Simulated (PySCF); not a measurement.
# Polarisability and C₆ of Rn⁺ (radon, charge +1)

[Xe] 4f14 5d10 6s2 6p5, 2P determinant. Computed with PySCF 2.14 in aug-cc-pwCVTZ-DK3 (11s10p8d5f1g, 125 functions), with the spin-free X2C one-electron Hamiltonian (Gaussian nucleus). Coupled (time-dependent) response in atomic units; α is the mean over directions.

| method | mean α (bohr³) | α xx, yy, zz | C₆ (like pair) | S(−4) |
| --- | --- | --- | --- | --- |
| UHF | 21.58 | 20.42, 22.17, 22.17 | 219.7 | 69.71 |

S(−4) is the Cauchy moment in α(ω) = α(0) + S(−4) ω² + …

Spin-orbit coupling is absent.

α(iu) at UHF:

```csv
u (hartree),α(iu) (bohr³)
0,21.58
0.0500,21.41
0.100,20.91
0.200,19.17
0.300,16.93
0.500,12.60
0.750,8.755
1.00,6.383
1.50,3.894
2.00,2.693
3.00,1.563
5.00,0.7361
```

A single London oscillator, α(iu) = α/(1 + u²/ω²), gives C₆ = (3/4) ω α². Matching the computed C₆ needs ω = 4 × 219.7 / (3 × 21.58²) = 0.629 hartree.

For an ion, C₆ is the dispersion term alone; charge-induced terms of lower order in 1/R come first.

The components differ because the open shell of this determinant is not spherical; for a pure term their mean is the scalar polarisability.

Spin-orbit coupling, absent here, splits the open shell strongly.
